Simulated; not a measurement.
Input (B3LYP-D3(BJ)/def2-TZVP) for relaxing KOH in its triplet state, an excited state (the molecule's ground state is a closed-shell singlet):

Input:
```yaml
crystal:
  periodic: [false, false, false]
  atoms:
    - {symbol: K, position_ang: [-1.21281114, -0.72335830, -0.98171858]}
    - {symbol: O, position_ang: [0.39586128, -0.03808064, 0.33143749]}
    - {symbol: H, position_ang: [0.74153839, 0.76485952, 0.64482880]}
basis:
  gaussian:
    orbitals: def2-TZVP
hamiltonian:
  xc: b3lyp
  dispersion: d3bj
magnetization: {spin_polarized: true, initial_magnetization: 2}
relax: {f_tol: 0.002, max_steps: 150}
```

Output:

```
WARN dft: RAYON_NUM_THREADS=1 ignored (pool sized by the plan → 1); use --threads N
Functional definition: B3LYP
integrals: 0.02 GiB planned
520 factors; their error is unknown
mean field: 0.21 GiB planned
mean field evaluation 1: about -18384.1485 eV, gradient 2.3e1 eV
mean field evaluation 2: about -18382.7220 eV, gradient 3.1e1 eV
mean field evaluation 4: about -18385.9780 eV, gradient 2.6e-1 eV
mean field evaluation 8: about -18386.0474 eV, gradient 1.2e-2 eV
mean field evaluation 16: about -18386.0474 eV, gradient 4.8e-5 eV
mean field -18386.04738760 eV, -675.6747789838 hartree, gradient 2.9e-6 eV, S^2 2.002260; 1 other end points of the search recorded, 0 dependent functions left out
the calculation of the forces begins
reference -18386.04757478 eV, -675.6747858626 hartree; 15, 13 occupied and 55, 57 virtual orbitals, 520 factors
relax step   1: F+E_penalty+E_count = -18386.08993042 eV  Δ(F+E_penalty+E_count) = +0.000e0 eV  max|allowed force component| = 2.612e0 eV/Å  Δτ_max = 0.0000 Å  (63 SCF iters, accepted)
these checks for a lower state are left out or cut short: starts, cluster_reference, orbital_swaps, neighbouring_geometries, increment
integrals: 0.02 GiB planned
520 factors; their error is unknown
mean field: 0.21 GiB planned
mean field evaluation 32: about -18386.4367 eV, gradient 6.7e-2 eV
mean field evaluation 64: about -18386.5423 eV, gradient 2.6e-8 eV
mean field -18386.54232511 eV, -675.6929676020 hartree, gradient 1.2e-8 eV, S^2 2.002300; 1 other end points of the search recorded, 0 dependent functions left out
the calculation of the forces begins
reference -18386.54251922 eV, -675.6929747350 hartree; 15, 13 occupied and 55, 57 virtual orbitals, 520 factors
relax step   2: F+E_penalty+E_count = -18386.58329055 eV  Δ(F+E_penalty+E_count) = -4.934e-1 eV  max|allowed force component| = 6.554e-1 eV/Å  Δτ_max = 0.1860 Å  (167 SCF iters, accepted)
these checks for a lower state are left out or cut short: starts, cluster_reference, orbital_swaps, neighbouring_geometries, increment
integrals: 0.02 GiB planned
520 factors; their error is unknown
mean field: 0.21 GiB planned
mean field -18386.64271116 eV, -675.6966567210 hartree, gradient 9.5e-6 eV, S^2 2.002364; 0 other end points of the search recorded, 0 dependent functions left out
the calculation of the forces begins
reference -18386.64291079 eV, -675.6966640574 hartree; 15, 13 occupied and 55, 57 virtual orbitals, 520 factors
relax step   3: F+E_penalty+E_count = -18386.68264630 eV  Δ(F+E_penalty+E_count) = -9.936e-2 eV  max|allowed force component| = 2.734e-1 eV/Å  Δτ_max = 0.0975 Å  (43 SCF iters, accepted)
these checks for a lower state are left out or cut short: starts, cluster_reference, orbital_swaps, neighbouring_geometries, increment
integrals: 0.02 GiB planned
520 factors; their error is unknown
mean field: 0.21 GiB planned
mean field -18386.67729142 eV, -675.6979275222 hartree, gradient 3.6e-6 eV, S^2 2.002435; 0 other end points of the search recorded, 0 dependent functions left out
the calculation of the forces begins
reference -18386.67749460 eV, -675.6979349888 hartree; 15, 13 occupied and 55, 57 virtual orbitals, 520 factors
relax step   4: F+E_penalty+E_count = -18386.71678130 eV  Δ(F+E_penalty+E_count) = -3.414e-2 eV  max|allowed force component| = 3.528e-1 eV/Å  Δτ_max = 0.0879 Å  (42 SCF iters, accepted)
these checks for a lower state are left out or cut short: starts, cluster_reference, orbital_swaps, neighbouring_geometries, increment
integrals: 0.02 GiB planned
520 factors; their error is unknown
mean field: 0.21 GiB planned
mean field evaluation 96: about -18386.6158 eV, gradient 1.8e-1 eV
mean field -18386.61583201 eV, -675.6956689305 hartree, gradient 4.6e-6 eV, S^2 2.002361; 0 other end points of the search recorded, 0 dependent functions left out
the calculation of the forces begins
reference -18386.61604052 eV, -675.6956765932 hartree; 15, 13 occupied and 55, 57 virtual orbitals, 520 factors
relax step   5: F+E_penalty+E_count = -18386.65845104 eV  Δ(F+E_penalty+E_count) = +5.833e-2 eV  max|allowed force component| = 2.855e0 eV/Å  Δτ_max = 0.1789 Å  (47 SCF iters, rejected (line search))
these checks for a lower state are left out or cut short: starts, cluster_reference, orbital_swaps, neighbouring_geometries, increment
integrals: 0.02 GiB planned
520 factors; their error is unknown
mean field: 0.21 GiB planned
mean field -18386.68982156 eV, -675.6983879962 hartree, gradient 3.3e-6 eV, S^2 2.002464; 0 other end points of the search recorded, 0 dependent functions left out
the calculation of the forces begins
reference -18386.69002684 eV, -675.6983955402 hartree; 15, 13 occupied and 55, 57 virtual orbitals, 520 factors
relax step   6: F+E_penalty+E_count = -18386.72958613 eV  Δ(F+E_penalty+E_count) = -1.280e-2 eV  max|allowed force component| = 1.864e-1 eV/Å  Δτ_max = 0.0864 Å  (42 SCF iters, accepted)
these checks for a lower state are left out or cut short: starts, cluster_reference, orbital_swaps, neighbouring_geometries, increment
integrals: 0.02 GiB planned
520 factors; their error is unknown
mean field: 0.21 GiB planned
mean field evaluation 128: about -18386.6912 eV, gradient 9.2e-6 eV
mean field -18386.69123963 eV, -675.6984401093 hartree, gradient 9.2e-6 eV, S^2 2.002471; 0 other end points of the search recorded, 0 dependent functions left out
the calculation of the forces begins
reference -18386.69144583 eV, -675.6984476870 hartree; 15, 13 occupied and 55, 57 virtual orbitals, 520 factors
relax step   7: F+E_penalty+E_count = -18386.73157698 eV  Δ(F+E_penalty+E_count) = -1.991e-3 eV  max|allowed force component| = 5.237e-3 eV/Å  Δτ_max = 0.0458 Å  (44 SCF iters, accepted)
these checks for a lower state are left out or cut short: starts, cluster_reference, orbital_swaps, neighbouring_geometries, increment
integrals: 0.02 GiB planned
520 factors; their error is unknown
mean field: 0.21 GiB planned
mean field -18386.69124019 eV, -675.6984401301 hartree, gradient 9.0e-6 eV, S^2 2.002471; 0 other end points of the search recorded, 0 dependent functions left out
the calculation of the forces begins
reference -18386.69144637 eV, -675.6984477072 hartree; 15, 13 occupied and 55, 57 virtual orbitals, 520 factors
relax step   8: F+E_penalty+E_count = -18386.73157836 eV  Δ(F+E_penalty+E_count) = -1.388e-6 eV  max|allowed force component| = 5.172e-3 eV/Å  Δτ_max = 0.0006 Å  (33 SCF iters, accepted)
these checks for a lower state are left out or cut short: starts, cluster_reference, orbital_swaps, neighbouring_geometries, increment
integrals: 0.02 GiB planned
520 factors; their error is unknown
mean field: 0.21 GiB planned
mean field -18386.69013057 eV, -675.6983993522 hartree, gradient 8.7e-6 eV, S^2 2.002493; 0 other end points of the search recorded, 0 dependent functions left out
the calculation of the forces begins
reference -18386.69033655 eV, -675.6984069217 hartree; 15, 13 occupied and 55, 57 virtual orbitals, 520 factors
relax step   9: F+E_penalty+E_count = -18386.73074312 eV  Δ(F+E_penalty+E_count) = +8.352e-4 eV  max|allowed force component| = 2.589e-1 eV/Å  Δτ_max = 0.0329 Å  (42 SCF iters, rejected (line search))
these checks for a lower state are left out or cut short: starts, cluster_reference, orbital_swaps, neighbouring_geometries, increment
integrals: 0.02 GiB planned
520 factors; their error is unknown
mean field: 0.21 GiB planned
mean field evaluation 160: about -18386.6912 eV, gradient 7.7e-6 eV
mean field -18386.69118023 eV, -675.6984379265 hartree, gradient 3.7e-6 eV, S^2 2.002473; 0 other end points of the search recorded, 0 dependent functions left out
the calculation of the forces begins
reference -18386.69138648 eV, -675.6984455060 hartree; 15, 13 occupied and 55, 57 virtual orbitals, 520 factors
relax step  10: F+E_penalty+E_count = -18386.73162100 eV  Δ(F+E_penalty+E_count) = -4.264e-5 eV  max|allowed force component| = 3.137e-3 eV/Å  Δτ_max = 0.0064 Å  (42 SCF iters, accepted)
these checks for a lower state are left out or cut short: starts, cluster_reference, orbital_swaps, neighbouring_geometries, increment
integrals: 0.02 GiB planned
520 factors; their error is unknown
mean field: 0.21 GiB planned
mean field -18386.69112707 eV, -675.6984359730 hartree, gradient 3.7e-6 eV, S^2 2.002475; 0 other end points of the search recorded, 0 dependent functions left out
the calculation of the forces begins
reference -18386.69133336 eV, -675.6984435540 hartree; 15, 13 occupied and 55, 57 virtual orbitals, 520 factors
relax step  11: F+E_penalty+E_count = -18386.73162983 eV  Δ(F+E_penalty+E_count) = -8.827e-6 eV  max|allowed force component| = 3.124e-4 eV/Å  Δτ_max = 0.0038 Å  (44 SCF iters, accepted)
integrals: 0.02 GiB planned
520 factors; their error is unknown
mean field: 0.21 GiB planned
mean field evaluation 192: about -18386.6911 eV, gradient 6.6e-4 eV
mean field -18386.69112707 eV, -675.6984359730 hartree, gradient 3.7e-6 eV, S^2 2.002475; 2 other end points of the search recorded, 0 dependent functions left out
the calculation of the forces begins
reference -18386.69133336 eV, -675.6984435540 hartree; 15, 13 occupied and 55, 57 virtual orbitals, 520 factors
Total energy: -18386.73183612 eV, -675.6999320028 hartree
Atom 0 at    -1.507332    -0.835304    -1.221492 Å, force    -0.000044     0.000098    -0.000030 eV/Å
Atom 1 at     0.679040    -0.067960     0.555430 Å, force     0.000312     0.000104     0.000254 eV/Å
Atom 2 at     0.752880     0.906685     0.660609 Å, force    -0.000269    -0.000202    -0.000223 eV/Å
Dipole moment:     0.213430     0.210889     0.179934 e Å
```
